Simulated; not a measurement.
Fl+, 113 electrons, occupied as [Rn] 5f14 6d10 7s2 7p(up 0.75, down 0.25) (fractional occupations, a model configuration). Calculated with a radial shooting solver on a logarithmic mesh with Libxc functionals: scalar-relativistic Kohn-Sham, BLYP, spin-polarised, spherical densities, finite nucleus; Fermi nuclear charge, rms radius 6.1 fm (estimated from 0.836 A^(1/3) + 0.57 fm).

Radial electron density D(r) = 4 pi r^2 rho(r):

```
   r/bohr * D(r) (the largest magnitude, 240, reaches the edge; | marks zero)
 0.002559 |                                  *
 0.003003 |                                     *
 0.003524 |                                       *
 0.004135 |                                        *
 0.004852 |                                         *
 0.005694 |                                        *
 0.006682 |                                       *
 0.007842 |                                     *
 0.009203 |                                   *
   0.0108 |                                  *
  0.01267 |                                  *
  0.01487 |                                    *
  0.01745 |                                        *
  0.02048 |                                             *
  0.02403 |                                                   *
   0.0282 |                                                      *
   0.0331 |                                                     *
  0.03884 |                                                  *
  0.04558 |                                             *
  0.05349 |                                          *
  0.06277 |                                             *
  0.07425 |                                                   *
  0.08714 |                                                      *
   0.1023 |                                                   *
     0.12 |                                           *
   0.1408 |                                     *
   0.1653 |                                      *
   0.1939 |                                          *
   0.2276 |                                         *
   0.2671 |                                *
   0.3134 |                      *
   0.3678 |                 *
   0.4316 |                 *
   0.5065 |                 *
   0.5944 |               *
   0.6975 |           *
   0.8185 |       *
   0.9605 |     *
    1.127 |    *
    1.323 |   *
    1.552 |  *
    1.822 | *
    2.138 |*
    2.509 |*
    2.944 *
    3.455 *
    4.054 *
    4.758 *
    5.583 *
    6.552 *
    7.689 *
    9.023 *
```

D(r) has 5 maxima, at r = 0.00493, 0.0301, 0.0885, 0.207, 0.475 bohr, and minima at 0.0118, 0.0535, 0.150, 0.392 bohr, inside which lie 1.77, 10.43, 30.25, 62.86 electrons.

Run time: the run behind this took 0.67 s (wall time) on one thread (processor not recorded).
